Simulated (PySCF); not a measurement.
# Computed structure and properties of [Ra(NH3)]2+

System: [Ra(NH3)]2+ (singlet); start: template (C3v). Method: PySCF 2.14.0, RKS TPSS, Ra CRENBL with ECP78, N def2-SVP, H def2-SVP; non-relativistic Hamiltonian with scalar-relativistic core potentials where named; density fitting; no spin-orbit coupling.

Input of the relaxation:

```python
mol = gto.M(atom='''
Ra     0.00000     0.00000    -0.20740
N     -0.00000    -0.00000     2.68260
H      0.93916     0.00004     3.08060
H     -0.46961     0.81332     3.08060
H     -0.46955    -0.81335     3.08060''',
    basis={'Ra': 'CRENBL', 'N': 'def2-SVP', 'H': 'def2-SVP'},
    ecp={'Ra': 'CRENBL'},
    charge=2, spin=0)
mf = dft.RKS(mol, xc='TPSS')
mf.grids.atom_grid = (50, 194)
mf = mf.density_fit()  # fitting sets: Ra AutoAux, N def2-universal-JKFIT, H def2-universal-JKFIT
mf.conv_tol = 1e-08; mf.max_cycle = 55
mf.kernel(dm0)  # dm0: converged density of the start geometry
# quasi-Newton relaxation in Cartesian coordinates to a largest gradient under 0.00045 Eh/bohr, steps kept in the point group
```

Run from Python with OMP_NUM_THREADS=2; the lines above give its settings. Where DIIS fails, smearing, a level shift and second-order steps follow.
It took 7.5 s on 2 threads of Arm Neoverse V1, on a shared host, from the converged density of the start.

Course of the relaxation:

```
step  energy above end (eV)  largest force component within the symmetry (eV/Å)
   0                 0.0268                                               1.257
   1                 0.0049                                               0.446
   2                 0.0002                                               0.048
   3                 0.0000                                               0.025
   4                 0.0000                                               0.018
```

Relaxed geometry (C3v):

```xyz
5

Ra    0.0000    0.0000   -0.2096
N     0.0000    0.0000    2.6482
H     0.9349    0.0000    3.0928
H    -0.4675    0.8096    3.0928
H    -0.4674   -0.8096    3.0928
```

```csv
contact,Å
Ra1–N2 (NH3),2.858
```

On the finer grid (75, 302):

* HOMO: -16.98 eV
* LUMO: -10.85 eV
* Dipole about the centre of mass: 2.74 D
* Set of Mulliken populations of Ra1 outside the core potential: s 2.05, p 6.03, d 0.12
* D3(BJ) dispersion energy (not in the energies): -0.115 eV

| atom | Mulliken (e) | Löwdin (e) | spin (e) |
| --- | --- | --- | --- |
| Ra1 | 1.80 | 1.74 | 0.00 |
| N2 | -0.37 | -0.11 | 0.00 |
| H3 | 0.19 | 0.12 | 0.00 |
| H4 | 0.19 | 0.12 | 0.00 |
| H5 | 0.19 | 0.12 | 0.00 |

No frequency check is given for this geometry.

Taking off one NH3 (charge 0, singlet; the rest: singlet) in vacuum, both parts rigid, costs 2.12 eV; the small basis without counterpoise inflates it. Parting with an electron moved from the ligand to the metal can be far cheaper, even downhill.

Rigid scan of NH3 along the line from its metal:

distance to N2 (Å), energy (eV) and a bar:
```
     2.56      0.245 ##############################
     2.66      0.094 ###########
     2.76      0.020 ##
     2.86      0.000 
     2.96      0.019 ##
     3.06      0.064 ########
     3.26      0.201 #########################
```

One start shape was tried, so this needn't be the lowest isomer.
